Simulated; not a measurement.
Species: Cm IV. Configuration: [Rn] 5f6 7p1 (not the ground configuration).

Calculated with a radial shooting solver on a logarithmic mesh with Libxc functionals: scalar-relativistic Kohn-Sham, PBE, spin-polarised, spherical densities, finite nucleus; open shells are filled with parallel spins first (spin-orbit coupling, left out, can overturn this in heavy ions); Fermi nuclear charge, rms radius 5.8153 fm.

Energy parts (Ry):
| part | energy |
|---|---|
| total | -62394.8562 |
| kinetic | 74662.2922 |
| electron-nucleus | -158876.2065 |
| Hartree | 22836.5858 |
| exchange-correlation | -1017.5276 |

Orbitals (lengths in bohr, moments of r in powers of bohr):
orbital  occ.  eigenvalue (Ry)      <r>   <1/r>       <r^4>
1s up       1        -9461.848  0.01280   132.6   1.558e-07
1s down     1        -9461.847  0.01280   132.6   1.558e-07
2s up       1        -1800.909  0.05371   31.29  0.00002087
2s down     1        -1800.907  0.05371   31.29  0.00002087
2p up       3        -1474.295  0.05065   25.51  0.00001985
2p down     3        -1474.293  0.05065   25.51  0.00001985
3s up       1        -463.0132   0.1387   11.49   0.0007341
3s down     1        -462.9565   0.1387   11.49   0.0007339
3p up       3        -373.2259   0.1439   9.879   0.0009045
3p down     3        -373.1661   0.1439   9.880   0.0009043
3d up       5        -300.1445   0.1312   9.117   0.0007025
3d down     5        -300.0976   0.1312   9.118   0.0007023
4s up       1        -122.9086   0.2989   5.030     0.01450
4s down     1        -122.8722   0.2989   5.029     0.01450
4p up       3        -93.61082   0.3237   4.377     0.02056
4p down     3        -93.58067   0.3237   4.376     0.02055
4d up       5        -65.81947   0.3351   3.952     0.02550
4d down     5        -65.78587   0.3350   3.952     0.02546
4f up       7        -37.02407   0.3275   3.613     0.02741
4f down     7        -36.96986   0.3274   3.614     0.02730
5s up       1        -29.94645   0.6139   2.299      0.2475
5s down     1        -29.76666   0.6123   2.307      0.2450
5p up       3        -20.70749   0.6926   1.972      0.4112
5p down     3        -20.47384   0.6905   1.980      0.4066
5d up       5        -11.41577   0.8031   1.653      0.7998
5d down     5        -11.13543   0.8007   1.660      0.7947
5f up       6         -2.92490    1.143   1.145       4.527
5f down     0         -2.64130    1.165   1.132       5.103
6s up       1         -6.48927    1.319   1.005       5.310
6s down     1         -6.22775    1.331  0.9936       5.535
6p up       3         -4.15795    1.601  0.8092       11.90
6p down     3         -3.96191    1.624  0.7943       12.64
7p up       1         -1.43063    3.672  0.3424       306.7

The highest occupied level is 7p up at -19.465 eV. The configuration is held as typed, so some empty levels lie below it. The spin density at the nucleus is -20.05 e/bohr^3 (1s -0.34, 2s -2.74, 3s -22.02, 4s 21.33, 5s -83.66, 6s 67.37). The density falls to 0.001 e/bohr^3 at r = 4.47 bohr. Summed over all electrons, <r^2> = 61.33 bohr^2, which gives a Langevin (diamagnetic) susceptibility term of -48.6 x 10^-6 cm^3/mol. The electron density at the nucleus is 9.65e+06 e/bohr^3 (large components only).

Timing: the run behind this needed 0.32 s of wall time on one thread (processor not recorded).
